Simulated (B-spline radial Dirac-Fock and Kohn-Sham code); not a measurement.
Diagram lines of Cf⁴⁺

System: the Cf⁴⁺ ion, configuration [Rn] 5f8, inside a Watson sphere of charge -4 and radius 2.7 Å (a model of the Madelung potential; inside it an electron's potential energy is raised by 21.3 eV).

The run's input, task.json:

```json
{"items": [{
  "Z": 98,
  "q": 4,
  "cfg": [[1, 0, 2], [2, 0, 2], [2, 1, 6], [3, 0, 2], [3, 1, 6], [3, 2, 10], [4, 0, 2], [4, 1, 6], [4, 2, 10], [4, 3, 14], [5, 0, 2], [5, 1, 6], [5, 2, 10], [5, 3, 8], [6, 0, 2], [6, 1, 6]],
  "A": 251,
  "rrms": 5.8435,
  "watson": [-4, 2.7],
  "do": ["binding"]
}]}
```

Command: `python xray_run.py task.json out`

These are calculated numbers from a radial atomic solver; the model is ΔSCF Dirac-Fock with Breit, self-energy and vacuum polarisation, finite nucleus, configuration average. A line energy is the difference of two single-hole energies; the list is a selection of electric-dipole transitions between resolved j subshells. The model has no electron correlation.

| line | energy (keV) | wavelength (Å) |
| --- | --- | --- |
| Kβ2' | 133.637 | 0.092777 |
| Kβ2'' | 133.304 | 0.093009 |
| Kβ1 | 129.808 | 0.095514 |
| Kβ3 | 128.580 | 0.096426 |
| Kα1 | 115.029 | 0.10779 |
| Kα2 | 109.827 | 0.11289 |
| Lγ4 | 25.761 | 0.48129 |
| Lγ6 | 24.968 | 0.49657 |
| Lγ3 | 24.722 | 0.50151 |
| Lγ2 | 24.389 | 0.50836 |
| Lγ1 | 24.111 | 0.51422 |
| Lγ5 | 23.286 | 0.53244 |
